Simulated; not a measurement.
Coupled-cluster diagnostics for [In(OMe)H3]- (CH₆InO⁻).

Geometry of the singlet (r2SCAN-D4/def2-TZVPD):

```csv
atom,x (Å),y (Å),z (Å)
In1,0.022,0.227,1.500
O2,0.680,0.589,-0.465
C3,0.060,-0.142,-1.459
H4,0.175,-1.242,-1.341
H5,0.480,0.108,-2.453
H6,-1.035,0.041,-1.530
H7,-1.712,0.612,1.486
H8,1.005,1.310,2.485
H9,0.326,-1.502,1.776
```

In the def2 sets In takes a core potential; there is no spin–orbit coupling. Correlated methods freeze 6 core orbitals; core or outer-core shells of In are correlated, in sets that lack core-valence functions.

Question: Estimate the CCSD(T) correlation energy, the shares of MP2 and (T), T1 and the reference's ⟨S²⟩ for: charge -1, singlet, own geometry in def2-TZVPPD; and the rough time on 4 threads of Arm Neoverse V1 on a shared host.

Answer: 
```tsv
state	basis	correlation (eV)	MP2 share (%)	(T) share (%)	T1	⟨S²⟩ (pure)	wall time
charge -1, singlet, own geometry	def2-TZVPPD	-21.935	93.8	3.3	0.015	0.00 (0.00)	6.9 min
```
Customary marks for T1 are 0.02 (closed shells), 0.045 (open shells) and about 0.05 (3d metals). T1 stays under 0.02 throughout.
